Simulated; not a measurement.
Gas-phase electronic energies from the program, PBE0-D4/def2-TZVP geometries. CCSD(T)/CBS is the MP2 limit (def2-TZVPP, def2-QZVPP) plus CCSD(T) − MP2 in def2-TZVPP, frozen cores. DFT in def2-TZVPP. B3LYP here is the variant with VWN-RPA as its local correlation; programs differ in this. One conformer a species, not always the lowest.

Reaction (redistribution): `C[O][Al]([OH])[O][SiH3]` + `CB(O)[SiH3]` → `C[O][Al]([CH3])[OH]` + `OB([SiH3])O[SiH3]`

```json
{"level": "PBE-D4", "ΔE (kJ/mol)": "12.9", "difference from CCSD(T)/CBS": "-9.6"}
{"level": "PBE0-D4", "ΔE (kJ/mol)": "17.0", "difference from CCSD(T)/CBS": "-5.5"}
{"level": "B3LYP-D4", "ΔE (kJ/mol)": "19.3", "difference from CCSD(T)/CBS": "-3.2"}
{"level": "ωB97X-V", "ΔE (kJ/mol)": "19.8", "difference from CCSD(T)/CBS": "-2.7"}
{"level": "B2PLYP", "ΔE (kJ/mol)": "23.0", "difference from CCSD(T)/CBS": "0.5"}
{"level": "PBE", "ΔE (kJ/mol)": "14.5", "difference from CCSD(T)/CBS": "-8.0"}
{"level": "r2SCAN", "ΔE (kJ/mol)": "21.2", "difference from CCSD(T)/CBS": "-1.3"}
{"level": "PBE0", "ΔE (kJ/mol)": "18.4", "difference from CCSD(T)/CBS": "-4.1"}
{"level": "HF/def2-TZVPP", "ΔE (kJ/mol)": "31.3", "difference from CCSD(T)/CBS": "8.8"}
{"level": "MP2/def2-TZVPP", "ΔE (kJ/mol)": "23.8", "difference from CCSD(T)/CBS": "1.3"}
{"level": "SCS-MP2/def2-TZVPP", "ΔE (kJ/mol)": "26.2", "difference from CCSD(T)/CBS": "3.7"}
{"level": "CCSD(T)/def2-TZVPP", "ΔE (kJ/mol)": "22.3", "difference from CCSD(T)/CBS": "-0.2"}
{"level": "MP2/def2-QZVPP", "ΔE (kJ/mol)": "24.3", "difference from CCSD(T)/CBS": "1.8"}
{"level": "SCS-MP2/def2-QZVPP", "ΔE (kJ/mol)": "26.8", "difference from CCSD(T)/CBS": "4.3"}
{"level": "HF/CBS(def2)", "ΔE (kJ/mol)": "32.5", "difference from CCSD(T)/CBS": "10.0"}
{"level": "MP2/CBS(def2)", "ΔE (kJ/mol)": "24.1", "difference from CCSD(T)/CBS": "1.6"}
{"level": "CCSD(T)/CBS", "ΔE (kJ/mol)": "22.5", "difference from CCSD(T)/CBS": "0"}
```

Largest T1 diagnostic among the species: 0.014.

In def2-TZVPP, CCSD(T) changes the Hartree–Fock value by −9.0 kJ/mol (the triples alone add −2.7 kJ/mol) and MP2 changes it by −7.5 kJ/mol. From PBE to PBE0 (25 % exact exchange), in def2-TZVPP and without D4, ΔE moves by +3.9 kJ/mol.

CCSD(T)/CBS has its own doubt, a few kJ/mol and more with outer-core shells, so smaller differences from it don't rank the levels.

Wall-clock times of runs on species here (11 to 13 atoms): PBE-D4/def2-TZVPP single point (4 runs), 2 to 3.7 s each on 2 to 4 threads, plus one NVIDIA H100 GPU for one of the runs; B3LYP-D4/def2-TZVPP single point (4 runs), 3.6 to 6 s each on 2 to 4 threads, plus one NVIDIA H100 GPU for one of the runs; PBE0-D4/def2-TZVP relaxation (4 runs), 20 to 68 s each on 2 to 4 threads, plus one NVIDIA H100 GPU for one of the runs; CCSD(T)/def2-TZVPP single point (4 runs), 6 s to 4.9 min each on 2 to 4 threads, plus one NVIDIA H100 GPU for one of the runs. They ran on various AMD EPYC, Arm Neoverse and Intel Xeon processors. The hosts and some GPUs were shared, so the times are rough. The program was a development build.
